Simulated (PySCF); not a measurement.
Compound: methyl buta-2,3-dienoate, C5H6O2.
Cartesian coordinates in Å at the PBE0-D3(BJ)/def2-SVP level; atoms count from 1:
```
atom  x, y, z in Å
C1     3.195    0.496    0.096
C2     2.014   -0.022    0.281
C3     0.823   -0.547    0.465
C4    -0.396    0.064   -0.115
O5    -0.447    1.063   -0.783
O6    -1.474   -0.666    0.210
C7    -2.708   -0.184   -0.285
H8     3.597    1.244    0.787
H9     3.811    0.204   -0.761
H10    0.697   -1.458    1.058
H11   -3.478   -0.874    0.080
H12   -2.709   -0.162   -1.385
H13   -2.906    0.835    0.078
```

All values: CAM-B3LYP/def2-SVPD (PySCF, non-relativistic), on one gas-phase PBE0-D3(BJ)/def2-SVP geometry that isn't relaxed in the solvent. The solvent is an IEF-PCM continuum (van der Waals radii × 1.2), and excitations are vertical TDDFT with non-equilibrium linear response and a frozen core. The model holds no explicit solvent molecules, cavitation or dispersion.

```tsv
run	E − E(gas) (kcal/mol)	HOMO (eV)	HOMO–LUMO gap (eV)	dipole (D)	lowest singlet (eV)	static polarisability (au)
gas	0.00	-9.42	9.32	1.51	5.16	72.4
P	-5.43	-9.42	9.28	1.98	5.22	92.0
Q	-5.22	-9.42	9.28	1.96	5.22	91.2
```

Problem. The runs were made in dichloromethane and tetrahydrofuran. Which run belongs to which solvent?

Solution. P = dichloromethane, Q = tetrahydrofuran. The dielectric constants are 7.426 (tetrahydrofuran), 8.93 (dichloromethane), and the energy falls further as ε rises. The optical constants n² used for the excitations are 1.97, 2.03 in the same order. In this model the ground state sees the solvent through ε alone.

Problem. How constant is the ratio of the lowering to (ε − 1)/(2ε + 1)?

Solution. 
| solvent | (ε − 1)/(2ε + 1) | E − E(gas) (kcal/mol) | ratio (kcal/mol) | polarisation term (kcal/mol) |
| --- | --- | --- | --- | --- |
| tetrahydrofuran | 0.405 | -5.22 | -12.9 | -5.95 |
| dichloromethane | 0.420 | -5.43 | -12.9 | -6.23 |

The ratio changes by +0.3 % in size from tetrahydrofuran to dichloromethane. The polarisation term is half the interaction of the solute with the induced surface charges.

Run times: 3 timed runs behind this (TDDFT CAM-B3LYP/def2-SVPD; inputs of 13 atoms) needed 61 to 71 s of wall time each, on one thread (processor not recorded).
